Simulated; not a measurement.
Values are calculated unless marked as measured or tabulated.
Task: Level of theory: scalar-relativistic Kohn-Sham, PBE, spin-polarised, spherical densities, finite nucleus; open shells are filled with parallel spins first (spin-orbit coupling, left out, can overturn this in heavy ions); Fermi nuclear charge, rms radius of each element as measured or else 0.836 A^(1/3) + 0.57 fm (a radial shooting solver on a logarithmic mesh with Libxc functionals). Response by self-consistent Sternheimer equations with the Hartree and adiabatic LDA kernel, the relativistic mass of each level held fixed and spin-orbit coupling left out. For heavy and open-shell atoms this level of theory can miss by tens of per cent. Rank Ir+, Pd, Pu, P2+ (NIST ground configurations) by static dipole polarisability, largest first.

Result: Pu 152.5, Pd 31.46, Ir+ 24.15, P2+ 9.052 bohr^3.

Cost: 4 timed runs behind this took 0.48 to 5.6 s of wall time each, on one thread (processor not recorded).
